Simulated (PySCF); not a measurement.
Compound: Ag(CO)I, CAgIO (singlet state).
SMILES: `[O+]#[C-]->[Ag][I]`

The closed-shell ground state was solved at several levels (PySCF, density fitting, gas phase). Geometry: PBE0-D3(BJ)/def2-SVP; no solvent, vibrations or thermal averaging. Atoms past krypton carry effective core potentials; spin–orbit coupling is left out.

| level | basis functions | HOMO (eV) | LUMO (eV) | gap (eV) | dipole (D) |
| --- | --- | --- | --- | --- | --- |
| B3LYP/pcSseg-1 (def2-TZVP on Ag, def2-TZVP on I) | 124 | -6.56 | -2.93 | 3.63 | 5.27 |
| CAM-B3LYP/def2-SVPD | 112 | -7.91 | -1.70 | 6.21 | 5.97 |

Question: What might PBE0/pcSseg-1 (def2-TZVP on Ag, def2-TZVP on I) (124 basis functions) give for the same quantities?

Answer: HOMO -6.75 eV, LUMO -2.70 eV, gap 4.05 eV, dipole 5.54 D.

Question: Over all these levels, which gives the widest orbital gap and which the narrowest?

Answer: CAM-B3LYP/def2-SVPD (range-separated hybrid) has the widest, 6.21 eV, and B3LYP/pcSseg-1 (def2-TZVP on Ag, def2-TZVP on I) (global hybrid, 20 % exact exchange) the narrowest, 3.63 eV. Functional and basis both differ between the two, so the spread mixes both effects.

Question: How far do the dipole and the HOMO energy spread over the levels?

Answer: The dipole runs from 5.27 to 5.97 D (mean 5.59 D) and the HOMO from -7.91 to -6.56 eV.

Timing: 3 timed runs behind this (inputs of 4 atoms) took 7.4 to 28 s of wall time each, on one thread (processor not recorded). Of these: TDDFT CAM-B3LYP/def2-SVPD, 28 s.
